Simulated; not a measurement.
Results of the Gaussian-basis code of the program.

A structure relaxed at PBE0-D4/def2-TZVP, charge 0, multiplicity 1:

| atom | x (Å) | y (Å) | z (Å) |
| --- | --- | --- | --- |
| C1 | -0.863 | 0.815 | -1.075 |
| C2 | -0.222 | 0.209 | -0.252 |
| B3 | 0.623 | -0.588 | 0.728 |
| F4 | 0.434 | -0.433 | 2.026 |
| H5 | -1.434 | 1.355 | -1.795 |
| H6 | 1.462 | -1.358 | 0.367 |

(1) Give its formula and SMILES.

(2) Point group (tolerance 0.08 Å, 0.16 Å for H)?

(3) Summarise the bond lengths by kind.

Answers

(1) C2H2BF, `C#CBF`.

(2) Cs.

(3) 1 × C–C 1.206 Å; 1 × C–H 1.066 Å; 1 × B–C 1.520 Å; 1 × B–F 1.321 Å; 1 × B–H 1.195 Å.

Wall times of runs on this molecule (6 atoms): PBE0-D4/def2-TZVP relaxation, 8.5 s; PBE0-D4/def2-TZVP vibrational analysis, 37 s. They ran on 2 threads (processor not recorded). The program was a development build.
